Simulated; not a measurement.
W+, 73 electrons, occupied as [Xe] 4f14 5d3.75 6s1 7s0.25 (fractional occupations, a model configuration).

Method: scalar-relativistic Kohn-Sham, r2SCAN, spin-unpolarised, spherical densities, finite nucleus; meta-GGA in the generalised Kohn-Sham scheme; Fermi nuclear charge, rms radius 5.3658 fm; computed with a radial shooting solver on a logarithmic mesh with Libxc functionals.

Energy parts (hartree):
| part | energy |
|---|---|
| total | -16141.3059 |
| kinetic | 17780.2868 |
| electron-nucleus | -39881.2202 |
| Hartree | 6282.5572 |
| exchange-correlation | -322.9298 |

Orbitals (lengths in bohr, moments of r in powers of bohr; <r^-3> diverges for s and p1/2):
| orbital | occ. | eigenvalue (hartree) | <r^4> | <r^-3> | <r^2> | <1/r> |
|---|---|---|---|---|---|---|
| 1s | 2 | -2556.728 | 5.826e-07 | - | 0.0004632 | 87.05 |
| 2s | 2 | -442.5288 | 0.00008759 | - | 0.007119 | 20.37 |
| 2p | 6 | -386.9863 | 0.00006884 | 19760 | 0.005893 | 18.45 |
| 3s | 2 | -102.5467 | 0.003208 | - | 0.04613 | 7.555 |
| 3p | 6 | -86.01978 | 0.003458 | 4418 | 0.04693 | 6.969 |
| 3d | 10 | -66.97075 | 0.002682 | 565.5 | 0.03900 | 6.575 |
| 4s | 2 | -21.63652 | 0.07545 | - | 0.2281 | 3.199 |
| 4p | 6 | -16.19160 | 0.1004 | 1020 | 0.2596 | 2.909 |
| 4d | 10 | -9.25254 | 0.1483 | 112.2 | 0.3029 | 2.588 |
| 5s | 2 | -3.31489 | 2.442 | - | 1.287 | 1.247 |
| 5p | 6 | -1.97402 | 4.799 | 146.2 | 1.764 | 1.051 |
| 4f | 14 | -1.57805 | 0.5131 | 19.06 | 0.4631 | 2.085 |
| 5d | 3.75 | -0.48246 | 36.11 | 7.521 | 4.370 | 0.6819 |
| 6s | 1 | -0.47850 | 139.8 | - | 9.588 | 0.4340 |
| 6p | 0 | -0.26669 | 480.1 | 12.58 | 17.17 | 0.3246 |
| 7s | 0.25 | -0.14305 | 5133 | - | 60.97 | 0.1663 |
| 6d | 0 | -0.09713 | 5405 | 0.4239 | 60.41 | 0.1686 |

The highest occupied level is 7s at -3.893 eV. The configuration is held as typed, so some empty levels lie below it. The electron density at the nucleus is 1.515e+06 e/bohr^3 (large components only). Summed over all electrons, <r^2> = 66.71 bohr^2, which gives a Langevin (diamagnetic) susceptibility term of -52.8 x 10^-6 cm^3/mol. The density falls to 0.001 e/bohr^3 at r = 4.25 bohr.

Run on one thread of a shared host, so times are rough (Intel(R) Xeon(R) Platinum 8375C CPU @ 2.90GHz): 0.22 s of CPU time, 0.23 s wall, 17 iterations on 2398 mesh points.
